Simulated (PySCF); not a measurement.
# A survey of 29Si NMR shifts

Calculated, not measured (PySCF): shielding tensors at PBE0/pcSseg-1 (GIAO), structure optimised with GFN2-xTB. No solvent, non-relativistic, equivalent nuclei averaged, one conformer.

Shieldings were converted by a linear fit to measured shifts: 29Si (scatter 8.9 ppm rms, 25.8 ppm with the 6 outliers that the fit left out vs TMS, solution or neat liquid). Occasional misses reach two or three times the rms, and more in compound classes unlike the fitted ones.

(1) Give the 29Si shifts of `CO[C@@](F)([SiH3])C[SiH3]`, `O=C([SiH2][SiH2]P)C(=O)C1CC1`, `CC[C@H](F)[SiH2]O[SiH3]`, `N#CC[Si@H]([SiH3])[SiH2]O[SiH3]`, `[SiH3]N([SiH3])[SiH3]`, `[SiH3]C[SiH2]C/C=C\Cl`, `C1=C[C@H](c2cccs2)[SiH2]C1`, `C=C(C)C(=O)C(=O)[SiH2][SiH2]P`.

(2) Match the shifts -25.0, -46.2, -73.1 ppm to `CCNN(C)[SiH3]`, `CCN(C)N[SiH3]`, `CNN[SiH](C)C`.

Answers

(1) 
```csv
compound,environment,δ (ppm)
[CH3:1][O:2][C@@:3]([F:4])([SiH3:5])[CH2:6][SiH3:7],"Si5: silicon bonded to C, 3 H",-59.8
[CH3:1][O:2][C@@:3]([F:4])([SiH3:5])[CH2:6][SiH3:7],"Si7: silicon bonded to C, 3 H",-69.0
[O:1]=[C:2]([SiH2:3][SiH2:4][PH2:5])[C:6](=[O:7])[CH:8]1[CH2:9][CH2:10]1,"Si4: silicon bonded to P, Si, 2 H",-70.7
[O:1]=[C:2]([SiH2:3][SiH2:4][PH2:5])[C:6](=[O:7])[CH:8]1[CH2:9][CH2:10]1,"Si3: silicon bonded to C, Si, 2 H",-71.1
[CH3:1][CH2:2][C@H:3]([F:4])[SiH2:5][O:6][SiH3:7],"Si5: silicon bonded to C, O, 2 H",-30.7
[CH3:1][CH2:2][C@H:3]([F:4])[SiH2:5][O:6][SiH3:7],"Si7: silicon bonded to O, 3 H",-39.5
[N:1]#[C:2][CH2:3][Si@H:4]([SiH3:5])[SiH2:6][O:7][SiH3:8],"Si6: silicon bonded to O, Si, 2 H",-28.4
[N:1]#[C:2][CH2:3][Si@H:4]([SiH3:5])[SiH2:6][O:7][SiH3:8],"Si8: silicon bonded to O, 3 H",-40.0
[N:1]#[C:2][CH2:3][Si@H:4]([SiH3:5])[SiH2:6][O:7][SiH3:8],"Si4: silicon bonded to C, 2 Si, H",-73.6
[N:1]#[C:2][CH2:3][Si@H:4]([SiH3:5])[SiH2:6][O:7][SiH3:8],"Si5: silicon bonded to Si, 3 H",-102.7
[SiH3]N([SiH3])[SiH3],"silicon bonded to N, 3 H (×3)",-42.3
[SiH3:1][CH2:2][SiH2:3][CH2:4]/[CH:5]=[CH:6]\[Cl:7],"Si3: silicon bonded to 2 C, 2 H",-40.1
[SiH3:1][CH2:2][SiH2:3][CH2:4]/[CH:5]=[CH:6]\[Cl:7],"Si1: silicon bonded to C, 3 H",-66.5
C1=C[C@H](c2cccs2)[SiH2]C1,"silicon bonded to 2 C, 2 H, in a 5-membered ring",-24.1
[CH2:1]=[C:2]([CH3:3])[C:4](=[O:5])[C:6](=[O:7])[SiH2:8][SiH2:9][PH2:10],"Si8: silicon bonded to C, Si, 2 H",-54.2
[CH2:1]=[C:2]([CH3:3])[C:4](=[O:5])[C:6](=[O:7])[SiH2:8][SiH2:9][PH2:10],"Si9: silicon bonded to P, Si, 2 H",-86.3
```

(2) -25.0: CNN[SiH](C)C (silicon bonded to 2 C, N, H); -46.2: CCNN(C)[SiH3] (silicon bonded to N, 3 H); -73.1: CCN(C)N[SiH3] (silicon bonded to N, 3 H).

Time and hardware: 11 timed runs behind this (PBE0/pcSseg-1 NMR shielding; inputs of 13 to 21 atoms) took 8.2 to 89 s of wall time each (median 56 s), on one thread of various Arm Neoverse and Intel Xeon processors (where recorded). Some hosts were shared, so the times are rough.
